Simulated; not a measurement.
Tuning the range parameter of LC-ωPBE so that −HOMO meets the ionisation energy; basis def2-SVP. System: `Sc1ccc(-c2ccc(-c3ccc(S)o3)o2)o1`. Charge 0, multiplicity 1. Geometry: PBE-D4/def2-SVP. The ionised state is a doublet.

Geometry of the singlet:

Cartesian coordinates in Å:
```
S 0.694 -1.166 -6.061
C 0.801 -0.352 -4.515
C 1.552 0.738 -4.114
C 1.363 0.866 -2.705
C 0.494 -0.151 -2.338
C -0.101 -0.533 -1.090
C -0.990 -1.542 -0.743
C -1.202 -1.425 0.659
C -0.430 -0.352 1.083
C -0.218 0.242 2.371
C 0.540 1.320 2.808
C 0.302 1.430 4.211
C -0.572 0.410 4.545
S -1.159 -0.137 6.099
O -0.881 -0.325 3.425
O 0.239 0.195 0.020
O 0.163 -0.905 -3.431
H -0.666 -1.093 -6.194
H 2.157 1.372 -4.771
H 1.791 1.618 -2.034
H -1.425 -2.272 -1.432
H -1.838 -2.044 1.298
H 1.171 1.957 2.180
H 0.710 2.172 4.905
H -2.494 -0.024 5.825
```

```csv
ω (1/bohr),HOMO (eV),LUMO (eV),vertical IE (eV),HOMO + IE (eV)
0.15,-6.40,-0.50,6.75,0.35
0.2,-6.78,-0.19,6.87,0.09
0.3,-7.35,0.18,7.07,-0.28
```

**Question.** Estimate the row for 0.1 bohr⁻¹.

**Answer.** 
```
ω (1/bohr)  HOMO (eV)  LUMO (eV)  vertical IE (eV)  HOMO + IE (eV)
       0.1      -5.91      -0.93              6.62            0.70
```

**Question.** Where does the tuning condition hold?

**Answer.** Near ω = 0.22 bohr⁻¹, by linear interpolation.

Cost: 8 timed runs behind this (inputs of 25 atoms) needed 7.5 to 15 s of wall time each (median 9.8 s), on one NVIDIA H100 GPU, with 2 threads of AMD EPYC 7R13. Launch command: `dft run in.yaml --threads 2 --pin off --events-out ev --progress --plain --max-ram 32768MiB --backend cuda --devices 0, --max-vram 18GiB`. The hosts and some GPUs were shared, and the program was a development build.
